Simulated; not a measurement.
Values are calculated unless marked as measured or tabulated.
No21+, 81 electrons, occupied as [Hg] 5f1. Code: a radial shooting solver on a logarithmic mesh with Libxc functionals. Model: scalar-relativistic Kohn-Sham, SCAN, spin-polarised, spherical densities, finite nucleus; open shells are filled with parallel spins first (spin-orbit coupling, left out, can overturn this in heavy ions); meta-GGA in the generalised Kohn-Sham scheme; Fermi nuclear charge, rms radius 5.9 fm (estimated from 0.836 A^(1/3) + 0.57 fm).

X-ray form factor f0, the Fourier transform of the density (f0(0) = 81):

sin(theta)/lambda (1/angstrom)  f0 (electrons)
0.05                                    80.737
0.1                                     79.959
0.15                                    78.699
0.2                                     77.006
0.25                                    74.947
0.3                                     72.595
0.4                                     67.325
0.5                                     61.779
0.6                                     56.412
0.8                                     47.166
1                                       40.143
1.25                                    33.632
1.5                                     28.567
2                                       20.926

Time and hardware: the run behind this needed 0.32 s on one thread (processor not recorded).
